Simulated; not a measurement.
Q: Coulomb parameter of the 6d shell of the bohrium ion Bh3+ in the model configuration [Rn] 5f14 6d2 7p2, as a second difference U = [E(n + 0.5) + E(n - 0.5) - 2 E(n)] / (0.5)^2 with all orbitals relaxed. "Bare": the charge of the atom changes with n. "Screened": the 7p shell takes up the change at fixed total charge, which measures U(6d,6d) + U(7p,7p) - 2 U(6d,7p). Calculated with a radial shooting solver on a logarithmic mesh with Libxc functionals: Dirac Kohn-Sham, PBE, spin-unpolarised, spherical densities, point nucleus; open shells are shared between the two j in proportion to 2j + 1. Estimate both.

A: U(bare) = 11.143 eV, U(screened by 7p) = 1.285 eV.

Timing: 5 timed runs behind this took 0.33 to 0.34 s of wall time each (median 0.33 s), on one thread (processor not recorded).
